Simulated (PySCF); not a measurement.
C2H10BOP.
SMILES with atom numbers: `[CH3:1][CH2:2][O:3][BH2-:4][PH3+:5]` (hydrogens: H6, H7, H8 on C1; H9, H10 on C2; H11, H12 on B4; H13, H14, H15 on P5)

Jobs on this species (15 atoms, 50 electrons) with PySCF (density fitting). Hardware of each: an Arm Neoverse V2 with one thread, shared host. The host was shared with other jobs, so the times are rough. Peak memory is the resident size of the whole Python process, interpreter and libraries included.

| level and settings | work | basis functions | SCF cycles | wall time | peak memory |
| --- | --- | --- | --- | --- | --- |
| delta-SCF UKS SCAN, pcX-2 on the ionised atom, pcseg-1 elsewhere, non-relativistic | ΔSCF core ionisation, 6 holes | 166 | ? | ? | ? |
| delta-SCF UKS SCAN, def2-TZVP on the ionised atom, pcseg-1 elsewhere, spin-free X2C | ΔSCF core ionisation, 6 holes | 143 | ? | ? | ? |
| delta-SCF UKS PBE0, pcX-2 on the ionised atom, pcseg-1 elsewhere, spin-free X2C | ΔSCF core ionisation, 6 holes | 166 | ? | ? | ? |
| delta-SCF UKS SCAN, pcX-2 on the ionised atom, pcseg-1 elsewhere, spin-free X2C | ΔSCF core ionisation, 6 holes | 166 | 92 | 42 s | 0.66 GiB |
| delta-SCF UKS HF, pcX-2 on the ionised atom, pcseg-1 elsewhere, spin-free X2C | ΔSCF core ionisation, 6 holes | 166 | 81 | 26 s | 0.62 GiB |
| delta-SCF UKS B3LYP, pcX-2 on the ionised atom, pcseg-1 elsewhere, spin-free X2C | ΔSCF core ionisation, 6 holes | 166 | 83 | 47 s | 0.63 GiB |
| PBE0-D3(BJ)/def2-SVP, grid level 1 | geometry optimisation from a GFN2-xTB start shaken at random | 124 | 60 | 51 s | 0.51 GiB |
| delta-SCF UKS PBE, pcX-2 on the ionised atom, pcseg-1 elsewhere, spin-free X2C | ΔSCF core ionisation, 6 holes | 166 | 91 | 24 s | 0.69 GiB |
| delta-SCF UKS SCAN, pcX-1 on the ionised atom, pcseg-1 elsewhere, spin-free X2C | ΔSCF core ionisation, 6 holes | 146 | 91 | 33 s | 0.50 GiB |

Fill in the missing figures.

- delta-SCF UKS SCAN, pcX-2 on the ionised atom, pcseg-1 elsewhere, non-relativistic; ΔSCF core ionisation, 6 holes: 38 s, 0.61 GiB, 93 SCF cycles
- delta-SCF UKS SCAN, def2-TZVP on the ionised atom, pcseg-1 elsewhere, spin-free X2C; ΔSCF core ionisation, 6 holes: 37 s, 0.55 GiB, 88 SCF cycles
- delta-SCF UKS PBE0, pcX-2 on the ionised atom, pcseg-1 elsewhere, spin-free X2C; ΔSCF core ionisation, 6 holes: 42 s, 0.71 GiB, 82 SCF cycles

What do all jobs in the table cost together?

About 5.7 min; the longest takes about 15 % of that, and about 2.1 times as long as the shortest.
